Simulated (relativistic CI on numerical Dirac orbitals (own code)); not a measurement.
## Th³⁺: computed level list

These numbers are calculated, not measured: Dirac-Coulomb-Breit CI, separate exchange-only KLI orbitals for each configuration, QED by a radiative potential, valence Slater integrals scaled by 0.85 (own radial code, finite nucleus).

CI space (outside the closed core [Rn]): 5f.

The lowest level is 5f 2F°_5/2, with 100 % of that term; Hund's rules for 5f give 2F° with J = 5/2, in agreement.

| No. | Configuration | Term | J | E (cm⁻¹) | % | Next component (%) |
| --- | --- | --- | --- | --- | --- | --- |
| 1 | 5f | 2F° | 5/2 | 0.0 | 100 |  |
| 2 | 5f | 2F° | 7/2 | 3835.4 | 100 |  |

Energies count from the lowest computed level; ° marks odd parity.

The mean weight of the leading LS term, summed over parents, in these 2 levels is 100 %, and that of the leading jj configuration (from the same eigenvectors) 100 %.

One configuration and one scale for all Slater integrals: terms of lower spin can come out thousands of cm⁻¹ low, and their order can be wrong. 1 of the 1 excited levels that our extract of the measured tables holds in this range could be paired (the sources list more); they are missed by 490 cm⁻¹ on average and 490 at most, and levels without a partner can miss by more.

Cost: the run behind this needed 0.33 s of wall time on one thread (processor not recorded).
